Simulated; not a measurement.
Fm4+, 96 electrons, occupied as [Rn] 5f10 (the NIST ground configuration).

Method: Dirac Kohn-Sham, PBEsol, spin-unpolarised, spherical densities, finite nucleus; open shells are shared between the two j in proportion to 2j + 1; Fermi nuclear charge, rms radius 5.89 fm (estimated from 0.836 A^(1/3) + 0.57 fm); computed with a radial shooting solver on a logarithmic mesh with Libxc functionals.

Energy parts (eV):
part                       energy
total                  -948854.20
kinetic                1221022.18
electron-nucleus      -2500086.35
Hartree                 345202.52
exchange-correlation    -14992.55

Orbitals (lengths in bohr, moments of r in powers of bohr; <r^-3> diverges for s and p1/2):
| orbital | occ. | eigenvalue (eV) | <r> | <r^-3> |
|---|---|---|---|---|
| 1s1/2 | 2 | -142141.5 | 0.01201 | - |
| 2s1/2 | 2 | -27466.69 | 0.04949 | - |
| 2p1/2 | 2 | -26609.20 | 0.03951 | - |
| 2p3/2 | 4 | -20766.17 | 0.05089 | 48040 |
| 3s1/2 | 2 | -7148.028 | 0.1294 | - |
| 3p1/2 | 2 | -6745.800 | 0.1209 | - |
| 3p3/2 | 4 | -5370.452 | 0.1412 | 12370 |
| 3d3/2 | 4 | -4735.268 | 0.1211 | 2220 |
| 3d5/2 | 6 | -4470.901 | 0.1270 | 1619 |
| 4s1/2 | 2 | -1940.332 | 0.2792 | - |
| 4p1/2 | 2 | -1752.383 | 0.2760 | - |
| 4p3/2 | 4 | -1378.900 | 0.3148 | 3417 |
| 4d3/2 | 4 | -1081.489 | 0.3085 | 586.5 |
| 4d5/2 | 6 | -1015.164 | 0.3196 | 414.8 |
| 4f5/2 | 6 | -623.1522 | 0.3022 | 107.6 |
| 4f7/2 | 8 | -604.7252 | 0.3075 | 99.52 |
| 5s1/2 | 2 | -482.5071 | 0.5671 | - |
| 5p1/2 | 2 | -404.5585 | 0.5836 | - |
| 5p3/2 | 4 | -307.3832 | 0.6646 | 884.1 |
| 5d3/2 | 4 | -192.9293 | 0.7250 | 130.6 |
| 5d5/2 | 6 | -178.4706 | 0.7523 | 90.62 |
| 5f5/2 | 4.28571 | -52.4092 | 1.013 | 13.51 |
| 5f7/2 | 5.71429 | -50.2029 | 1.039 | 12.17 |
| 6s1/2 | 2 | -104.6444 | 1.226 | - |
| 6p1/2 | 2 | -80.4628 | 1.343 | - |
| 6p3/2 | 4 | -63.6505 | 1.567 | 146.0 |

The highest occupied level is 5f7/2 at -50.203 eV. The density falls to 0.001 e/bohr^3 at r = 3.17 bohr.

Timing: the run behind this took 0.27 s (wall time) on one thread (processor not recorded).
